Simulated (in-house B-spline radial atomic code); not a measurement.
The outermost shell (largest non-relativistic mean radius) with and without relativity; Dirac values are averaged over j. Computed with an all-electron radial atomic-structure program (B-spline basis): non-relativistic Hartree-Fock and Dirac-Hartree-Fock, averages of the configuration (point nuclei without relativity, finite nuclei with it).

For ions that NIST doesn't list, the configuration is carried over from the isoelectronic series.

| ion | configuration | outermost shell | radius non-relativistic (bohr) | radius Dirac (bohr) | radius change (%) | level non-relativistic (eV) | level Dirac (eV) | spin-orbit splitting (eV) |
| --- | --- | --- | --- | --- | --- | --- | --- | --- |
| B2+ | [He] 2s1 | 2s | 1.6361 | 1.6355 | -0.034028 | -37.820 | -37.831 | - |
| K2+ | [Ne] 3s2 3p5 | 3p | 1.3611 | 1.3598 | -0.094788 | -46.567 | -46.567 | 0.31553 |
| Ni2+ | [Ar] 3d8 | 3d | 0.94582 | 0.95012 | 0.45466 | -38.322 | -38.031 | 0.27476 |
| Zn2+ | [Ar] 3d10 | 3d | 0.85906 | 0.86298 | 0.45624 | -41.740 | -41.398 | 0.43339 |
| Sr2+ | [Ar] 3d10 4s2 4p6 | 4p | 1.5632 | 1.5548 | -0.5382 | -42.956 | -43.061 | 1.2765 |
| Sn2+ | [Kr] 4d10 5s2 | 5s | 2.3674 | 2.2828 | -3.572 | -27.651 | -28.791 | - |
| Sm2+ | [Xe] 4f6 | 5p | 1.706 | 1.6627 | -2.5373 | -41.006 | -42.182 | 3.7923 |
| Er2+ | [Xe] 4f12 | 5p | 1.5575 | 1.5012 | -3.6102 | -44.931 | -46.962 | 5.7 |
| Fr2+ | [Xe] 4f14 5d10 6s2 6p5 | 6p | 2.2234 | 2.1466 | -3.4554 | -30.891 | -31.722 | 5.5314 |
| Fm2+ | [Rn] 5f12 | 6p | 1.7297 | 1.5847 | -8.3794 | -41.557 | -47.543 | 16.411 |
| Mt2+ | [Rn] 5f14 6d5 7s2 | 7s | 3.0358 | 2.4432 | -19.52 | -21.685 | -28.263 | - |
| Mc2+ | [Rn] 5f14 6d10 7s2 7p1 | 7p | 3.0162 | 2.7796 | -7.8443 | -20.965 | -22.612 | 7.4336 |

Run times: 24 timed runs behind this took 0.02 to 2.4 s of wall time each (median 0.24 s), on one thread (processor not recorded).
